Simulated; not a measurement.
An input meant for Al₄Sb₅H₁₆⁺, a cluster cut from zinc blende AlSb (hydrogen-capped) (charge 1, singlet; scaled by 0.92; with a point charge).

```yaml
crystal:
  periodic: [true, true, true]
  atoms:
    - {symbol: Al, position_ang: [-1.548153, -1.550678, 1.234198]}
    - {symbol: Al, position_ang: [1.699722, -1.696653, -1.880103]}
    - {symbol: Al, position_ang: [-1.696197, 1.690079, -1.880911]}
    - {symbol: Al, position_ang: [1.543627, 1.551214, 1.234412]}
    - {symbol: Sb, position_ang: [-2.730424, 0.045695, -0.261561]}
    - {symbol: Sb, position_ang: [0.049426, -2.728449, -0.263966]}
    - {symbol: Sb, position_ang: [-0.002401, 0.000600, 2.444261]}
    - {symbol: Sb, position_ang: [2.725125, -0.043001, -0.263761]}
    - {symbol: Sb, position_ang: [-0.055215, 2.731119, -0.261619]}
    - {symbol: H, position_ang: [-2.371870, -2.376966, 2.117289]}
    - {symbol: H, position_ang: [0.867164, -0.867854, -2.757882]}
    - {symbol: H, position_ang: [2.713428, -2.705173, -2.193577]}
    - {symbol: H, position_ang: [-2.706402, 2.696901, -2.210500]}
    - {symbol: H, position_ang: [-0.855745, 0.855425, -2.745804]}
    - {symbol: H, position_ang: [2.368279, 2.377109, 2.117013]}
    - {symbol: H, position_ang: [-3.762781, -0.854348, -1.035866]}
    - {symbol: H, position_ang: [-3.764175, 0.757211, 0.688693]}
    - {symbol: H, position_ang: [-0.852121, -3.756863, -1.041916]}
    - {symbol: H, position_ang: [0.757597, -3.766471, 0.684070]}
    - {symbol: H, position_ang: [0.838161, -0.835241, 3.477970]}
    - {symbol: H, position_ang: [-0.842166, 0.836943, 3.478243]}
    - {symbol: H, position_ang: [3.760451, -0.750689, 0.687612]}
    - {symbol: H, position_ang: [3.755817, 0.858683, -1.038430]}
    - {symbol: H, position_ang: [-0.768680, 3.764900, 0.687105]}
    - {symbol: H, position_ang: [0.843309, 3.764114, -1.036958]}
basis:
  gaussian: {orbitals: def2-SVPD, point_charges: [{charge: 1.00, position_ang: [6.377, -0.908, -0.577]}]}
total_charge: 1
hamiltonian: {xc: {name: wB97M-V}}
```

```sh
$ dft run in.yaml --threads 4 --pin off --events-out ev --progress --plain --max-ram 6963MiB
```

Shortened log:

```
Error: YAML parse error: error: line 2 column 3: crystal: missing field `lattice` (a structure is typed as `lattice` and `atoms`, a molecule's as `atoms` in Å alone, or read from a run's directory, `checkpoint`)
 --> <input>:2:3
1 | crystal:
2 |   periodic: [true, true, true]
3 |   atoms:
4 |     - {symbol: Al, position_ang: [-1.548153, -1.550678, 1.234198]}
```

In this input the species is marked periodic without a cell. The input was rejected before any iteration.

Timing: the calculation behind this (25 atoms in its input) lasted 0.05 s of wall time on 4 threads of Arm Neoverse V1. The host was shared, and the program was a development build.
